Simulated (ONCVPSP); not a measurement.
Ranking ONCV potentials for Po

All share these settings but for the change named:

polonium, optimised norm-conserving Vanderbilt (ONCV), made with ONCVPSP 4.0.1 (LDA (Perdew-Wang 92), scalar-relativistic). Core [Kr] 4d10 4f14, reference 5s2 5p6 5d10 6s2 6p2.5 (charge +1.5). Waves: 5s+6s: rc 1.45 bohr, ncon 5, nbas 10, qcut 7 1/bohr, 2 projectors; 5p+6p: rc 1.55 bohr, ncon 3, nbas 8, qcut 7.1 1/bohr, 3 projectors, debl 2.2 Ha; 5d: rc 1.70 bohr, ncon 3, nbas 8, qcut 11.2 1/bohr, 3 projectors, debl 3.4 Ha. Local part: polynomial inside 1.10 bohr (lpopt 5, dvloc0 6 Ha). Core correction: none.

Test errors are all-electron minus pseudo excitation energies from the reference, over 5s2 5p6 5d10 6s2 6p4; 5s2 5p6 5d10 6s2 6p3; 5s2 5p6 5d10 6s2 6p2; 5s1 5p6 5d10 6s2 6p4. None of these files shows a bound ghost.

The base gives 606.8 meV.

Of 10 variants that were run, those that failed, showed a ghost or another fault, or gave nearly equal values are left out.

A variant can come out equal or close to the base, since the largest error may sit in a test that the change hardly touches while other tests move.

(1) Rank these variants by their largest absolute test error, smallest first.
A. s: qcut 8.2; p: qcut 8.3; d: qcut 13.2
B. s: qcut 6.3; p: qcut 6.4; d: qcut 10
C. s: qcut 4.5; p: qcut 4.5; d: qcut 7.2
D. s: qcut 7.5; p: qcut 7.6; d: qcut 12
E. s: qcut 6.9; p: qcut 7; d: qcut 11.1

Results:

(1) A (468.0 meV), D (546.9 meV), E (617.7 meV), B (699.3 meV), C (868.0 meV).

Timing: 6 timed runs behind this took 6.7 to 6.8 s of wall time each (median 6.8 s), on one thread (processor not recorded).
